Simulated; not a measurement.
Reactions of `C=C(I)NC`.

Calculated with an electronic-structure code (gas phase, PBE0-D4/def2-TZVP geometries, no zero-point term in ΔE). CCSD(T)/CBS is the MP2 limit (def2-TZVPP, def2-QZVPP) plus CCSD(T) − MP2 in def2-TZVPP, frozen cores. This one scheme is used for every species. Functionals use def2-TZVPP. def2 core potentials past Kr. For I, Mo outer-core shells are correlated without core-valence functions, which leaves a few kJ/mol of doubt a bond. One conformer a species, not always the lowest.

```csv
reaction,PBE0-D4 (kJ/mol),CCSD(T)/CBS(def2) (kJ/mol)
`C=C(I)NC` + `[O]=[Mo]([OH])([OH])([Cl])[Cl]` → `C[O][Mo](=[O])([OH])([Cl])[Cl]` + `C=C(N)I`,8,8
`C=C(I)NC` + `CN[SiH2]O` → `CN[SiH2]OC` + `C=C(N)I`,33,35
`C=C(I)NC` + H₂ → `C=CNC` + HI,-58,-51
`C=C(I)NC` + H₂ → `C=CI` + CH₃NH₂,-35,-43
```

Largest T1 diagnostic: 0.024, for `[O]=[Mo]([OH])([OH])([Cl])[Cl]`.

Wall times of runs on species here: PBE0-D4/def2-TZVP vibrational analysis (8 runs), 0.15 s to 2.4 min each. They ran on 2 to 4 threads of various AMD EPYC and Arm Neoverse processors (where recorded), plus one NVIDIA H100 GPU for one of the runs. Some shared hosts and GPUs; development build.
